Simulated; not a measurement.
Input:

Input:
```yaml
crystal:
  periodic: [false, false, false]
  atoms:
    - {symbol: Ge, position_ang: [-0.00516926, 0.00502527, 0.57294344]}
    - {symbol: Cl, position_ang: [1.21986904, 1.42802193, -0.54084538]}
    - {symbol: Cl, position_ang: [-1.21013866, -1.43748127, -0.53763638]}
basis:
  gaussian:
    orbitals: def2-TZVPD
hamiltonian:
  xc: {name: wB97X}
total_charge: -1
magnetization: {spin_polarized: true, initial_magnetization: 1}
```

Predict the final energy.

-2997.59225 Eh (wB97X/def2-TZVPD). The basis has 146 functions.
